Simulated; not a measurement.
The same ligand exchange along the group B, Al, Ga, In.

Computed with an electronic-structure code on PBE0-D4/def2-TZVP structures; ΔE is electronic, products minus reactants. CBS: MP2 limit from def2 TZ/QZ plus the TZ coupled-cluster correction, frozen cores. Functionals use def2-TZVPP. def2 core potentials past Kr. For Ga, In outer-core shells are correlated without core-valence functions, which leaves a few kJ/mol of doubt a bond. Scalar relativity is left out up to krypton. Each species was taken in one conformer, which may not be the lowest.

```
                                                     reaction  ωB97M-V (kJ/mol)  CCSD(T)/CBS(def2) (kJ/mol)
            `B[SiH2][SiH3]` + `CCO` → `BOCC` + `[SiH3][SiH3]`              -171                        -167
`[AlH2][SiH2][SiH3]` + `CCO` → `CC[O][AlH2]` + `[SiH3][SiH3]`              -133                        -127
`[SiH3][SiH2][GaH2]` + `CCO` → `CC[O][GaH2]` + `[SiH3][SiH3]`               -40                         -40
`[SiH3][SiH2][InH2]` + `CCO` → `CC[O][InH2]` + `[SiH3][SiH3]`                 5                          -1
```

Largest T1 diagnostic: 0.016, for `CC[O][InH2]`.

Wall times of runs on species here (8 to 11 atoms): PBE0-D4/def2-TZVPP single point (10 runs), 1.5 to 4.9 s each; PBE0-D4/def2-TZVP vibrational analysis (10 runs), 20 s to 5.3 min each. They ran on 2 to 4 threads of various Arm Neoverse and Intel Xeon processors (where recorded). Some hosts were shared, so the times are rough. The program was a development build.
